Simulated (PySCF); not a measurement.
# Md⁹⁸⁺ (mendelevium, charge +98) across methods

[He] 2s1, 2S determinant. Calculation: PySCF 2.14, in an uncontracted even-tempered set (17 s from 97 bohr⁻², ratio 2.2; 8 p from 150 bohr⁻², ratio 2.4; 5 d from 440 bohr⁻², ratio 2.4; 5 f from 660 bohr⁻², ratio 2.4; 4 g from 990 bohr⁻², ratio 2.4); scalar relativity by spin-free X2C-1e.

```tsv
method	E (hartree)	mean ε 1s α (eV)	mean ε 1s β (eV)	mean ε 2s α (eV)	Σ⟨r²⟩ (bohr²)	⟨S²⟩
BLYP	-13580.14	-161017.8	-160957.4	-41426.9	0.002976	0.750
LDA	-13563.52	-160855.6	-160787.8	-41387.9	0.002981	0.750
TPSS	-13578.41	-161054.9	-160989.5	-41430.8	0.002977	0.750
PBE	-13579.09	-161008.5	-160946.2	-41423.6	0.002977	0.750
r2SCAN	-13577.39	-161098.0	-161031.3	-41435.5	0.002978	0.750
PBE0	-13577.94	-161244.6	-161160.6	-41472.6	0.002977	0.750
UHF	-13574.46697	-161952.2	-161803.1	-41618.9	0.002978	0.750
```
